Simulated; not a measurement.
Results of a calculation; reference values are marked as such.
Problem. Hs2+, configuration [Rn] 5f14 6d5 7s1. Level of theory: Dirac Kohn-Sham, Wu-Cohen GGA, spin-unpolarised, spherical densities, finite nucleus; open shells fill j = l - 1/2 first; Fermi nuclear charge, rms radius 5.97 fm (estimated from 0.836 A^(1/3) + 0.57 fm) (a radial shooting solver on a logarithmic mesh with Libxc functionals).

Spin-orbit splittings of the eigenvalues, e(l+1/2) - e(l-1/2), with zeta = 2 splitting/(2l+1) and mean radii in bohr:

shell  occ.  splitting (eV)  zeta (eV)  <r> j=l-1/2  <r> j=l+1/2
2p        6               ?          ?      0.03386      0.04655
3p        6            2117       1411       0.1056       0.1282
3d       10           378.3      151.3       0.1095       0.1158
4p        6           594.1      396.1       0.2404       0.2822
4d       10           99.61      39.84       0.2742       0.2856
4f       14           28.84      8.239       0.2655       0.2708
5p        6           164.8      109.9       0.4980       0.5823
5d       10           23.78      9.513       0.6224       0.6490
5f       14           4.492      1.284       0.7933       0.8140
6p        6           30.55      20.37        1.112        1.358
6d        5           2.230     0.8921        1.837        1.955
7p        0           3.653      2.436        2.939        3.558

Estimate the 2p splitting.

Solution. 8832 eV (zeta = 5888 eV).

The run behind this took 0.26 s of wall time on one thread (processor not recorded).
